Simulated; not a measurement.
Charge is removed step by step from the 4s1/2 level of neutral darmstadtium, starting from [Rn] 5f14 6d9 7s1. Calculated with a radial shooting solver on a logarithmic mesh with Libxc functionals: Dirac Kohn-Sham, BLYP, spin-unpolarised, spherical densities, finite nucleus; open shells are shared between the two j in proportion to 2j + 1; Fermi nuclear charge, rms radius 6.05 fm (estimated from 0.836 A^(1/3) + 0.57 fm).

removed (e)  E - E(0) (eV)  eigenvalue (eV)  E minus straight line (eV)
0                    0.000          -2752.7                       0.000
0.125               344.47          -2758.8                      -2.727
0.25                689.71          -2765.0                      -4.686
0.375               1035.7          -2771.2                      -5.871
0.5                 1382.5          -2777.5                      -6.277
0.625               1730.1          -2783.8                      -5.898
0.75                2078.5          -2790.1                      -4.729
0.875               2427.6          -2796.5                      -2.764
1                   2777.6          -2802.9                       0.000

Removing the whole electron costs 2777.6 eV by Delta-SCF, against 2752.7 eV from minus the eigenvalue at the starting occupation. Slater's transition state (half an electron removed) gives 2777.5 eV. Integrating minus the eigenvalue over the occupation (Janak's theorem) gives 2777.6 eV. The mean slope of the eigenvalue, de/dn, is 50.2 eV per electron.

Timing: 9 timed runs behind this took 0.33 to 0.36 s of wall time each (median 0.34 s), on one thread (processor not recorded).
